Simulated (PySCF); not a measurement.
Computed spin Hamiltonian

Species: C4H13Si2 (doublet state).
Atom-mapped SMILES: `[CH3:1][CH:2][SiH2:3][C@@H:4]([CH3:5])[SiH3:6]` (hydrogens: H7, H8, H9 on C1; H10 on C2; H11, H12 on Si3; H13 on C4; H14, H15, H16 on C5; H17, H18, H19 on Si6)

Structure used (GFN2-xTB), in Å, numbered top down from 1:
```xyz
19
C4H13Si2 angstrom
C      2.549    0.325    0.101
C      1.672   -0.820    0.429
Si     0.227   -1.354   -0.583
C     -1.319   -0.244   -0.299
C     -1.811   -0.353    1.143
Si    -1.075    1.574   -0.800
H      2.532    1.070    0.902
H      2.250    0.806   -0.827
H      3.590    0.001    0.011
H      1.931   -1.345    1.339
H     -0.130   -2.730   -0.209
H      0.541   -1.291   -2.018
H     -2.101   -0.654   -0.948
H     -2.005   -1.390    1.414
H     -1.066    0.040    1.833
H     -2.733    0.210    1.289
H     -0.571    1.654   -2.173
H     -0.131    2.228    0.111
H     -2.359    2.281   -0.721
```

The hyperfine couplings belong to this conformer and change with its torsions.

Theory: UKS B3LYP, pcH-1 on C H Si, non-relativistic, mean-field spin-orbit, GIAO (PySCF). The structure is a single GFN2-xTB conformer in the gas phase; no vibrational or solvent corrections. The geometry wasn't refined by DFT: couplings that depend on bond lengths, twists or pyramidal angles can differ widely from those at the functional's own minimum. The SCF solution wasn't tested for stability.

```json
{
  "g1, g2, g3": "2.00220, 2.00276, 2.00298",
  "g_iso": "2.00264",
  "Form of g": "rhombic: the two nearest values differ by 28 % of g3 − g1",
  "⟨S²⟩": "0.7536 (exact 0.7500)",
  "HOMO–LUMO gap, α and β orbitals": "6.42, 5.52 eV",
  "Total energy": "-739.22979 Eh",
  "Basis functions": "300"
}
```

Hyperfine couplings atom by atom, in MHz; T1 to T3 are the principal values of the dipolar part:

| atom | isotope | a_iso | of which spin–orbit | T1 | T2 | T3 | Mulliken spin population |
| --- | --- | --- | --- | --- | --- | --- | --- |
| C1 | 13C | -30.6 | 0.0 | -3.1 | 1.2 | 1.9 | -0.08 |
| C2 | 13C | 78.5 | -0.1 | -74.3 | -73.4 | 147.7 | 0.99 |
| Si3 | 29Si | 47.2 | -0.1 | -2.1 | -0.4 | 2.5 | -0.02 |
| C4 | 13C | 38.9 | 0.0 | -4.2 | -4.0 | 8.2 | 0.04 |
| C5 | 13C | 0.3 | 0.0 | -0.7 | 0.0 | 0.7 | 0.00 |
| Si6 | 29Si | 2.0 | 0.0 | -0.4 | 0.1 | 0.3 | 0.00 |
| H7 | 1H | 117.1 | 0.0 | -5.5 | -3.3 | 8.7 | 0.04 |
| H8 | 1H | 1.9 | 0.0 | -4.4 | -3.7 | 8.1 | 0.00 |
| H9 | 1H | 116.3 | 0.0 | -5.4 | -3.5 | 8.9 | 0.04 |
| H10 | 1H | -55.8 | 0.0 | -35.4 | -0.6 | 36.0 | -0.04 |
| H11 | 1H | 4.4 | 0.0 | -3.4 | -2.7 | 6.0 | 0.00 |
| H12 | 1H | 34.8 | 0.0 | -3.2 | -2.2 | 5.4 | 0.02 |
| H13 | 1H | 3.6 | 0.0 | -2.7 | -1.1 | 3.8 | 0.00 |
| H14 | 1H | 0.2 | 0.0 | -1.5 | -1.2 | 2.6 | 0.00 |
| H15 | 1H | -0.1 | 0.0 | -3.1 | -2.1 | 5.2 | 0.00 |
| H16 | 1H | -0.1 | 0.0 | -1.2 | -0.7 | 1.8 | 0.00 |
| H17 | 1H | -0.1 | 0.0 | -1.0 | -0.9 | 1.8 | 0.00 |
| H18 | 1H | -0.1 | 0.0 | -1.8 | -1.5 | 3.3 | 0.00 |
| H19 | 1H | 0.4 | 0.0 | -0.7 | -0.5 | 1.2 | 0.00 |

The Mulliken spin populations are largest on C2 (+0.99) and C1 (-0.08). No atom but C2 exceeds +0.15. The angles at C2 add up to 360.0°, so it is planar; its axial dipolar tensor and the negative coupling of its proton fit spin in a p orbital normal to that plane.

Under fast tumbling the dipolar parts average out, and these isotropic splittings remain: 3 × 1H (H7/H8/H9, I = 1/2, 4 lines) with 2.80 mT, 1 × 1H (H10, I = 1/2, 2 lines) with 1.99 mT, 1 × 1H (H12, I = 1/2, 2 lines) with 1.24 mT, 1 × 1H (H11, I = 1/2, 2 lines) with 0.16 mT and 1 × 1H (H13, I = 1/2, 2 lines) with 0.13 mT.

Class means assume fast exchange of nuclei equivalent by connectivity; if that motion is slow, each nucleus keeps its own coupling. The three 1H nuclei of mean +78.5 MHz run from 1.9 to 117.1 MHz in the frozen geometry.

The 13C coupling of C2 (78.5 MHz) shows only in satellite lines or after enrichment, since that isotope makes up about 1.07 % of natural carbon.

The 29Si coupling of Si3 (47.2 MHz) shows only in satellite lines or after enrichment, since that isotope makes up about 4.7 % of natural silicon.

Examples of negative spin density at the nucleus (bohr⁻³): Si3 (-0.0532), C1 (-0.0273) and H10 (-0.0125).

Run time: the PySCF run behind this (19 atoms in its input) took 95 s on one thread of Arm Neoverse V1, with a peak memory of 0.98 GiB. The host was shared with other jobs, which can slow a run.
